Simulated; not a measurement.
Consider the redistribution: `CO[Si]OC` + `C[CH2][ZnH]` → `CC[Si]OC` + `C[O][ZnH]`.

Gas-phase electronic energies from the program, PBE0-D4/def2-TZVP geometries. CCSD(T)/CBS is the MP2 limit (def2-TZVPP, def2-QZVPP) plus CCSD(T) − MP2 in def2-TZVPP, frozen cores. DFT in def2-TZVPP. B3LYP here is the variant with VWN-RPA as its local correlation; programs differ in this. Scalar relativity is left out up to krypton. One conformer a species, not always the lowest.

| level | ΔE (kJ/mol) | difference from CCSD(T)/CBS |
| --- | --- | --- |
| revPBE-D4 | 83.4 | -1.1 |
| BLYP-D4 | 88.7 | 4.2 |
| r2SCAN-D4 | 86.7 | 2.2 |
| B2PLYP | 89.9 | 5.4 |
| PBE | 86.9 | 2.4 |
| revPBE | 86.7 | 2.2 |
| BLYP | 91.4 | 6.9 |
| r2SCAN | 87.0 | 2.5 |
| B3LYP | 92.4 | 7.9 |
| r2SCAN0 | 88.6 | 4.1 |
| CCSD(T)/def2-SVP | 76.2 | -8.3 |
| CCSD(T)/def2-TZVPP | 85.6 | 1.1 |
| HF/def2-QZVPP | 86.7 | 2.2 |
| MP2/def2-QZVPP | 88.4 | 3.9 |
| SCS-MP2/def2-QZVPP | 86.8 | 2.3 |
| CCSD/CBS(def2) | 84.4 | -0.1 |
| CCSD(T)/CBS | 84.5 | 0 |

Largest T1 diagnostic among the species: 0.017.

At CCSD(T), def2-SVP lies −8.3 kJ/mol from the extrapolated value and def2-TZVPP +1.1 kJ/mol. Leaving LDA and LC-ωPBE aside and taking each functional with its dispersion term where it has one, the values, not all of them listed here, spread over 8.4 kJ/mol, from revPBE-D4 to ωB97M-V.

Wall times of runs on species here (7 to 13 atoms): LC-wPBE/def2-TZVPP single point (2 runs), 1.7 to 1.8 s each on 2 to 4 threads; CCSD(T)/def2-TZVPP single point (2 runs), 2.5 to 2.7 min each on 4 threads. They ran on AMD EPYC 7R13 or Arm Neoverse V2 (where recorded). Some hosts were shared, so the times are rough. The program was a development build.
